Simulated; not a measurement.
Reactions of `C=[C](O)[GaH2]`.

Isolated molecules relaxed with PBE0-D4/def2-TZVP; ΔE leaves out vibrations. CCSD(T)/CBS adds triple-zeta CCSD(T) − MP2 to the extrapolated MP2 energy (def2 sets, frozen cores). This one scheme is used for every species. Double bonds are as drawn, so ΔE can hold a change between cis and trans. Functionals use def2-TZVPP. For Br, Ga outer-core shells are correlated without core-valence functions, which leaves a few kJ/mol of doubt a bond. Scalar relativity is left out up to krypton. Each species was taken in one conformer, which may not be the lowest.

```json
{"reaction": "`C=[C](O)[GaH2]` + `C=C[SiH2]S` → `S[SiH2][GaH2]` + `C=CC(=C)O`", "CCSD(T)/CBS(def2) (kJ/mol)": "-13"}
{"reaction": "`C=[C](O)[GaH2]` + `FCF` → `C=C(O)C(F)F` + `[GaH3]`", "CCSD(T)/CBS(def2) (kJ/mol)": "18"}
{"reaction": "`C=[C](O)[GaH2]` + `NS` → `[NH2][GaH2]` + `C=C(O)S`", "CCSD(T)/CBS(def2) (kJ/mol)": "-127"}
{"reaction": "`C=[C](O)[GaH2]` + CH₃SH → `C=C(O)SC` + `[GaH3]`", "CCSD(T)/CBS(def2) (kJ/mol)": "30"}
{"reaction": "`C=[C](O)[GaH2]` + `C/C(O)=C/Br` → `C/C(O)=[CH]/[GaH2]` + `C=C(O)Br`", "CCSD(T)/CBS(def2) (kJ/mol)": "?"}
{"reaction": "`C=[C](O)[GaH2]` + `C[SiH2]C` → `C=[C]([GaH2])C[SiH2]C` + H₂O", "CCSD(T)/CBS(def2) (kJ/mol)": "?"}
```

Q: Fill in the missing values. (An estimate is asked.)

A: Computed: `C=[C](O)[GaH2]` + `C/C(O)=C/Br` → `C/C(O)=[CH]/[GaH2]` + `C=C(O)Br`: -8.8 kJ/mol; `C=[C](O)[GaH2]` + `C[SiH2]C` → `C=[C]([GaH2])C[SiH2]C` + H₂O: -35.8 kJ/mol.

Largest T1 diagnostic: 0.014, for `[NH2][GaH2]`.

Wall times of runs on species here (3 to 17 atoms): PBE0-D4/def2-TZVPP single point (18 runs), 0.2 to 4.7 s each on 2 to 4 threads, plus one NVIDIA H100 GPU for one of the runs; PBE0-D4/def2-TZVP vibrational analysis (13 runs), 0.8 s to 3.6 min each on 2 to 4 threads. They ran on various AMD EPYC, Arm Neoverse and Intel Xeon processors (where recorded). Some hosts and some GPUs were shared, and the program was a development build.
